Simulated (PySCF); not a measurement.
A GIAO shielding run with PySCF 2.14 (density fitting, non-relativistic, gas phase) on `[SiH3]C(=C=S)c1ccncc1`, C₇H₇NSSi:

```
$ OMP_NUM_THREADS=1 python probes_run.py task.json out

{"job": {"kind": "nmr", "xc": "PBE0", "basis": "pcSseg-1"}, "charge": 0, "multiplicity": 1}
Si     2.564161    -0.694893     0.060131
C      1.154283     0.593921     0.067371
C      1.565304     1.825538     0.140225
S      2.199823     3.244694     0.230424
C     -0.236193     0.185448    -0.001589
C     -0.616919    -1.154838    -0.079331
C     -1.963837    -1.465374    -0.140600
N     -2.929788    -0.562418    -0.131669
C     -2.574041     0.710725    -0.059082
C     -1.262151     1.138069     0.007664
H      2.373907    -1.557055     1.227685
H      3.834099     0.018098     0.141943
H      2.465546    -1.447156    -1.191679
H      0.123050    -1.940810    -0.091037
H     -2.289591    -2.495914    -0.201330
H     -3.388140     1.423929    -0.054949
H     -1.026511     2.190068     0.065913
```

Hardware: 1 thread of an AMD EPYC 9R45 96-Core, shared host. The job also computes population analyses, field gradients, ring-centre shieldings.

(1) How large is the calculation?

(2) How long does it take, and how much memory does it need?

Results:

(1) 86 electrons, 219 basis functions and 1173 auxiliary functions.

(2) 24 s of wall time, with 15 SCF cycles and 5 response iterations; peak memory 0.97 GiB. Times on a shared host scatter by some tens of per cent.
